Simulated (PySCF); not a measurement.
## Substituent chemical shifts

Parent skeleton `[CH:1]1=[CH:2][C:3]2([CH:4]=[CH:5]1)[CH2:6][CH2:7]2`; one hydrogen on atom 2 is replaced by X. Hydrogens on one atom are averaged.

Computed data (PySCF 2.14.0 with density-fitted response routines): PBE0/pcSseg-1 with gauge-including orbitals, geometry: GFN2-xTB. No relativistic terms, in vacuum, rapidly exchanging positions averaged, a single conformation.

Scale: ¹³C (σref 186.93) and ¹H (σref 31.72) against TMS (reference shieldings calculated alike).

Parent (X = H): C1 136.7, C2 147.6, C3 41.3, C4 147.6, C5 136.7, C6/C7 15.0, H(C1) 6.72, H(C4) 6.30, H(C5) 6.72 ppm. Effects are Δδ = δ(X) − δ(H), positive for deshielding.

**Question.** Give Δδ (ppm) for X = CH2SiH3, CN, CH=NMe.

**Answer.** 
```tsv
X	SMILES	C1	C2	C3	C4	C5	C6/C7	H(C1)	H(C4)	H(C5)
CH2SiH3	[SiH3]CC1=CC=CC12CC2	-4.6	+7.7	-0.9	-3.0	+0.0	+0.8	-0.29	-0.17	+0.01
CN	N#CC1=CC=CC12CC2	+14.7	-20.4	+4.3	+8.1	-0.6	+3.5	+0.73	+0.44	+0.15
CH=NMe	C/N=C\C1=CC=CC12CC2	+5.5	-2.9	+0.7	+3.7	-0.3	+0.9	+0.16	+0.11	+0.19
```

**Question.** Which position responds most, and to which substituents?

**Answer.** C2: from -20.4 ppm with CN to +7.7 ppm with CH2SiH3.

Run times: 4 timed runs behind this (PBE0/pcSseg-1 NMR shielding; inputs of 15 to 21 atoms) needed 22 to 55 s of wall time each, on one thread of Arm Neoverse V1 (where recorded). Some hosts were shared with other jobs, which can slow a run.
